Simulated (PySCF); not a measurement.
Species: C4H8BBr.
Atom-mapped SMILES: `[Br:1][BH:2][CH:3]1[CH2:4][CH2:5][CH2:6]1` (hydrogens: H7 on B2; H8 on C3; H9, H10 on C4; H11, H12 on C5; H13, H14 on C6)

Computed with PySCF at PBE0/pcSseg-1 and CAM-B3LYP/def2-SVPD, non-relativistic, on one gas-phase PBE0-D3(BJ)/def2-SVP geometry that isn't relaxed in the solvent. The solvent is an IEF-PCM continuum (van der Waals radii × 1.2). The model holds no explicit solvent molecules, cavitation or dispersion. Spin–orbit coupling is left out although an atom past zinc is present.

Gas phase at PBE0/pcSseg-1: HOMO -7.86 eV, LUMO -1.37 eV, dipole 1.61 D.

**Question.** What does the continuum do to the energy, the frontier levels and the dipole at PBE0/pcSseg-1 in chloroform and dichloromethane?

**Answer.** 
```csv
solvent,ε,E(solvent) − E(gas) (kJ/mol),polarisation term (kJ/mol),distortion of the solute (kJ/mol),HOMO (eV),LUMO (eV),dipole (D)
chloroform,4.711,-4.06,-4.47,0.41,-7.86,-1.31,1.96
dichloromethane,8.93,-4.85,-5.44,0.59,-7.87,-1.31,2.03
```

The polarisation term is half the interaction of the solute with the surface charges that it induces; the rest is the cost of distorting the solute's density. The sum is the electrostatic part of solvation alone. From chloroform to dichloromethane the lowering changes by a factor 1.19, Onsager's factor (ε − 1)/(2ε + 1) by 1.18 and ε itself by 1.9.

**Question.** Which radius a makes the point-dipole formula ΔE = −[(ε − 1)/(2ε + 1)]·μ²/a³ give the value in dichloromethane, with the gas-phase dipole?

**Answer.** μ = 0.633 au and |ΔE| = 0.00185 Eh give a = 2.38 Å; the farthest nucleus lies 3.18 Å from the centroid of the nuclei, so such a sphere wouldn't even hold the nuclei. The formula assumes a rigid point dipole at the centre of a sphere.

**Question.** Which IAO charges (PBE0/pcSseg-1) respond most in chloroform (means over atoms taken as equivalent)?

**Answer.** 
```csv
atoms,environment,gas (e),solvent (e),change
Br1,bromine bonded to B,-0.021,-0.035,-0.014
H8,methine hydrogen,+0.152,+0.159,+0.007
B2,three-coordinate boron,+0.051,+0.057,+0.006
H11,methylene hydrogen,+0.134,+0.136,+0.002
H9/H13,methylene hydrogen,+0.134,+0.136,+0.002
C5,four-membered-ring carbon,-0.253,-0.255,-0.002
C3,sp3 carbon bound to boron,-0.260,-0.261,-0.001
H12,methylene hydrogen,+0.131,+0.132,+0.001
```

**Question.** How do the nuclear quadrupole coupling constants eQVzz/h respond in chloroform?

**Answer.** 
```json
{"nucleus": "79Br at Br1", "Q (barn)": "0.313", "gas (MHz)": "282.87", "solvent (MHz)": "278.70", "η gas": "0.83", "η solvent": "0.80"}
{"nucleus": "11B at B2", "Q (barn)": "0.04059", "gas (MHz)": "4.65", "solvent (MHz)": "4.67", "η gas": "0.74", "η solvent": "0.76"}
```

Gas phase at CAM-B3LYP/def2-SVPD: HOMO -9.21 eV, LUMO -0.29 eV, dipole 1.67 D.

**Question.** What does the continuum do to the energy, the frontier levels and the dipole at CAM-B3LYP/def2-SVPD in chloroform?

**Answer.** 
```
   solvent      ε  E(solvent) − E(gas) (kJ/mol)  polarisation term (kJ/mol)  distortion of the solute (kJ/mol)  HOMO (eV)  LUMO (eV)  dipole (D)
chloroform  4.711                         -4.20                       -4.67                               0.47      -9.20      -0.21        2.05
```

**Question.** How does the static polarisability (CAM-B3LYP/def2-SVPD, frozen core, with the continuum's full static response) change?

**Answer.** 
```
    medium  isotropic (au)  principal values (au)  ⟨r²⟩ of the electrons (bohr²)
       gas            80.5       68.4, 77.1, 96.1                         1151.1
chloroform           100.0      86.1, 96.9, 117.0                         1151.0
```

The isotropic value in chloroform is 1.24 times the gas-phase one; no cavity-field correction is applied. ⟨r²⟩ is taken about the centre of nuclear charge.

Conformer computed: `[Br:1][BH:2][CH:3]1[CH2:4][CH2:5][CH2:6]1`: Br1–B2–C3–C4 102°.

Wall-clock times with 14 atoms in the input: PBE0/pcSseg-1 NMR shielding (3 runs), 17 to 19 s each; TDDFT CAM-B3LYP/def2-SVPD (2 runs), 32 s to 4.3 min each. They ran on one thread of Arm Neoverse V1. Each time covers all that its run computed. The hosts were shared, so the times are rough.
